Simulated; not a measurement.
Correlation energies from several functionals, in hartree. Species: Mg2+ [Ne]; Rb [Kr] 5s1; Lr3+ [Rn] 5f14; Yb2+ [Xe] 4f14. Method: non-relativistic Kohn-Sham, r2SCAN, spin-polarised, spherical densities, point nucleus; meta-GGA in the generalised Kohn-Sham scheme; computed with a radial shooting solver on a logarithmic mesh with Libxc functionals. Every spin shell is full or empty, so the densities are truly spherical. Functionals are evaluated on that one density, not self-consistently.

| functional | Mg2+ | Rb | Lr3+ | Yb2+ |
|---|---|---|---|---|
| PW92 | -0.81828 | -3.3448 | -10.981 | -7.0485 |
| VWN5 | -0.82248 | -3.3598 | -11.024 | -7.0782 |
| Wigner | -0.52820 | -1.9271 | -5.4645 | -3.6936 |
| Chachiyo | -0.80293 | -3.2971 | -10.872 | -6.9681 |
| PBE | -0.37495 | -1.8002 | -6.6229 | -4.0981 |
| P86 | -0.41909 | -2.0503 | -7.4036 | -4.6095 |
| PW91 | -0.41278 | -1.9521 | -7.0831 | -4.4042 |
| OP (B88) | -0.41275 | -1.7201 | -5.5639 | -3.6201 |
| TPSS | -0.37824 | -1.8021 | -6.6194 | -4.0976 |
| revTPSS | -0.38783 | -1.8292 | -6.6632 | -4.1331 |
| B95 | -0.43535 | -2.1634 | -8.2990 | -5.0841 |

Time and hardware: 4 timed runs behind this took 0.09 to 0.3 s of wall time each, on one thread (processor not recorded).
